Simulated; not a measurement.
Polarisability of the radium ion Ra2+, [Rn], at imaginary frequency. Calculated with a radial shooting solver on a logarithmic mesh with Libxc functionals: scalar-relativistic Kohn-Sham, PBE, spin-unpolarised, spherical densities, finite nucleus; Fermi nuclear charge, rms radius 5.7211 fm. Response by self-consistent Sternheimer equations with the Hartree and adiabatic LDA kernel, the relativistic mass of each level held fixed and spin-orbit coupling left out.

w (hartree)  alpha1(iw) (bohr^3)  alpha2(iw) (bohr^5)
0.00266                    13.81                68.72
0.0143                     13.80                68.70
0.0360                     13.78                68.60
0.0697                     13.70                68.28
0.118                      13.49                67.48
0.186                      13.06                65.75
0.280                      12.23                62.38
0.413                      10.84                56.45
0.605                      8.839                47.32
0.892                      6.455                35.50
1.35                       4.179                23.07
2.12                       2.402                12.60
3.59                       1.193                5.557
6.94                      0.4517                1.808
17.5                      0.1053               0.3294

Static values: alpha1 = 13.81 bohr^3 (2.046 angstrom^3; uncoupled 23.47), alpha2 = 68.72 bohr^5, alpha3 = 666.0 bohr^7. C6 = 123.6, C8 = 3203, triple-dipole C9 = 1217 atomic units. One-pole (London) frequency 4 C6 / (3 alpha1^2) = 0.865 hartree, against 1.053 for minus the highest occupied eigenvalue.

Run time: the calculation behind this took 1.2 s on one thread (processor not recorded).
